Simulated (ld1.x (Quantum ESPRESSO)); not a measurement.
**Zr (Z = 40): TM pseudisation with PBE, scalar-relativistic reference atom.**

ld1.x (Quantum ESPRESSO) 7.5 input, shortened:

```
&input
   title='Zr', zed=40., rel=1, dft='PBE', iswitch=3,
   config='[Kr] 4d1 4f-2 5s0 5p0'
 /
 &inputp
   pseudotype=2, tm=.true., lloc=1,
   nlcc=.false.
 /
4
5S  1  0   0.00   0.00  2.40  2.40  0.0
4D  3  2   1.00   0.00  1.95  1.95  0.0
4F  4  3  -2.00   0.25  2.20  2.20  0.0
4P  2  1   6.00   0.00  2.15  2.15  0.0
 &test
   configts(1)='4p6 4d1 5s0 5p0'
 /
```

All-electron outer shells of the reference configuration (PBE, scalar-relativistic, ld1.x):

| shell | level (eV) | outermost node (bohr) | outermost maximum (bohr) |
| --- | --- | --- | --- |
| 4s | -81.55 | 0.55 | 1.08 |
| 4p | -59.17 | 0.56 | 1.17 |
| 4d | -28.20 | 0.58 | 1.49 |
| 5s | -24.29 | 1.43 | 2.68 |
| 5p | -18.97 | 1.61 | 3.11 |

(1) Estimate the cutoffs (Ry, on a coarse ladder) from which the occupation-weighted sum of valence levels, in a spherical-Bessel basis at the reference potential, stays within 10 and 1 mRy of its value at 400 Ry.

(2) Does the potential have ghost states?

(3) Which valence shell sets the plane-wave cutoff?

(4) Tests: 4p6 4d2 5s2 5p0; 4p6 4d2 5s1 5p0; 4p6 4d2 5s0 5p0; 4p6 4d2.5 5s1.5 5p0; 4p6 4d0 5s0 5p0; 4p6 4d1 5s2 5p1; 4p6 4d1 5s2 5p0. Which has the largest error in its energy relative to the reference configuration, and how large is it?

## Answers

(1) 30 Ry and 40 Ry.

(2) Ghost state, extra bound levels that the all-electron valence spectrum of the same l lacks: s at -52.8 eV. A true bound ghost makes a file unfit for plane-wave use.

(3) 4d: its level needs 35 Ry to come within 1 mRy, against 21 Ry for 4p.

(4) 4p6 4d1 5s2 5p1, with +205 meV (all-electron minus pseudo) on -39.70 eV.

Time and hardware: the calculation behind this took 1.7 s on one thread (processor not recorded).
